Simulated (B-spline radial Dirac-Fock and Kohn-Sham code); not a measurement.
Model: ΔSCF Dirac-Fock with Breit, self-energy and vacuum polarisation, finite nucleus, configuration average. Program: a B-spline atomic structure program. Electron correlation is not included.

Q: An atom or ion in its tabulated ground configuration has these computed binding energies (the last is its least bound level). Which is it?

```csv
level,binding energy (eV)
K,59280.0
L1,12904.0
L2,12458.2
M1,5075.4
"M2,3",4764.5
```

A: Ho⁵¹⁺: Z = 67 with 16 electrons, [Ne] 3s2 3p4. The hydrogen-like estimate √(E/Ry) = 66.0 for the K level lies 1.0 below Z (screening lowers it, relativity raises it); the outermost level, at 4764.5 eV, fixes the charge.

Q: Identify the element and charge state from the binding energies below (tabulated ground configuration; the least bound level is included).

```
level  binding energy (eV)
   L1              33763.5
   L3              26027.3
   M1              11486.3
   M5               8423.0
   N1               5323.3
   N2               5114.8
 N4,5               4210.2
```

A: Lr⁶²⁺: Z = 103 with 41 electrons, [Kr] 4d5.

Q: Identify the element and charge state from the binding energies below (tabulated ground configuration; the least bound level is included).

```tsv
level	binding energy (eV)
1s	67582.4
2s	13463.2
2p1/2	12935.2
2p3/2	11750.4
3s	4666.8
3p3/2	4169.3
3d5/2	3741.1
```

A: Hf⁴⁴⁺: Z = 72 with 28 electrons, [Ar] 3d10. The hydrogen-like estimate √(E/Ry) = 70.5 for the K level lies 1.5 below Z (screening lowers it, relativity raises it); the outermost level, at 3741.1 eV, fixes the charge.

Q: Identify the element and charge state from the binding energies below (tabulated ground configuration; the least bound level is included).

| level | binding energy (eV) |
| --- | --- |
| L3 | 5081.1 |
| M1 | 1288.1 |
| M2 | 1137.5 |
| N1 | 307.1 |
| N4 | 143.9 |
| O1 | 83.53 |
| O2,3 | 68.01 |

A: Cs⁵⁺: Z = 55 with 50 electrons, [Kr] 4d10 5s2 5p2.
